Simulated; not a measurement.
Reaction (formal exchange of groups at a B–Si bond): `B[SiH2]SC#N` + `C[SiH3]` → `B[SiH2]C` + `N#CS[SiH3]`

Isolated molecules relaxed with PBE0-D4/def2-TZVP; ΔE leaves out vibrations. CCSD(T)/CBS is the MP2 limit (def2-TZVPP, def2-QZVPP) plus CCSD(T) − MP2 in def2-TZVPP, frozen cores. This one scheme is used for every species. Functionals use def2-TZVPP. HSE06 is defined as in plane-wave codes. Each species was taken in one conformer, which may not be the lowest. Close contacts that the SMILES don't draw, and that count in the energies: S···B 2.08 Å in `B[SiH2]SC#N`.

CCSD(T)/CBS gives +13.5 kJ/mol.

Another level gave +24.9 kJ/mol. Which?
A. r2SCAN0/def2-TZVPP
B. PBE/def2-TZVPP
C. HSE06/def2-TZVPP
D. SCS-MP2/def2-TZVPP

C. HSE06 24.9, SCS-MP2/def2-TZVPP 9.2, r2SCAN0 20.4, PBE 34.9 kJ/mol.

Largest T1 diagnostic among the species: 0.015.

Leaving LDA and LC-ωPBE aside and taking each functional with its dispersion term where it has one, the values, not all of them listed here, spread over 39.8 kJ/mol, from BHLYP-D4 to PBE-D4. LDA lies +22.4 kJ/mol from PBE without D4. From BLYP to BHLYP (50 % exact exchange), in def2-TZVPP and without D4, ΔE moves by −18.2 kJ/mol. The D4 term adds +4.9 kJ/mol with B3LYP and +2.4 kJ/mol with PBE0; it sums over pairs of atoms, weighted by their polarisabilities, and B3LYP, whose exchange is more repulsive, gets the larger term.

B3LYP here is the variant with VWN-RPA as its local correlation; programs differ in this.

CCSD(T)/CBS has its own doubt, a few kJ/mol and more with outer-core shells, so smaller differences from it don't rank the levels.

Wall-clock times of runs on species here (7 to 10 atoms): LC-wPBE/def2-TZVPP single point (4 runs), 0.75 to 4.2 s each on 2 to 4 threads; PBE0-D4/def2-TZVPP single point (4 runs), 0.7 to 5 s each on 2 to 4 threads; MP2/def2-QZVPP single point (3 runs), 12 to 35 s each on 2 threads; PBE0-D4/def2-TZVP vibrational analysis (4 runs), 18 s to 3.3 min each on 2 to 4 threads. They ran on various Arm Neoverse and Intel Xeon processors. The hosts were shared, so the times are rough. The program was a development build.
